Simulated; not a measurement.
Mulliken charges of `C=C[O][AlH2]` from PBE/def2-TZVPP (PBE0-D4/def2-TZVP geometry).

| atom | x (Å) | y (Å) | z (Å) | charge (e) |
| --- | --- | --- | --- | --- |
| C1 | 0.934 | 1.691 | -0.174 | -0.232 |
| C2 | 0.216 | 0.671 | 0.275 | 0.030 |
| O3 | -0.011 | -0.446 | -0.440 | -0.245 |
| Al4 | -0.858 | -1.891 | -0.152 | 0.411 |
| H5 | 1.079 | 2.561 | 0.451 | 0.091 |
| H6 | 1.382 | 1.674 | -1.160 | 0.084 |
| H7 | -0.233 | 0.695 | 1.269 | 0.087 |
| H8 | -0.839 | -2.936 | -1.329 | -0.106 |
| H9 | -1.581 | -2.065 | 1.243 | -0.119 |

By hand: the dipole of these point charges (1 e Å = 4.8032 D).

Σ q r = (-0.089, -0.049, 0.141) e Å, of length 0.174 e Å = 0.84 D.

How does the dipole of the full density compare? (Best estimate.)

The program gave: (-0.107, -0.104, 0.121) e Å, 0.92 D; the point charges give 0.91 times that, at 18° from its direction.

Point charges leave out the atoms' own dipoles, such as those of lone pairs, and Mulliken's split depends on the basis, so the two needn't agree.

Wall times of runs on this molecule (9 atoms): PBE0-D4/def2-TZVPP single point, 3.2 s; PBE0-D4/def2-TZVP relaxation, 37 s; PBE0-D4/def2-TZVP vibrational analysis, 2.1 min. They ran on 2 threads of Arm Neoverse V1. The hosts were shared with other jobs. The program was a development build.
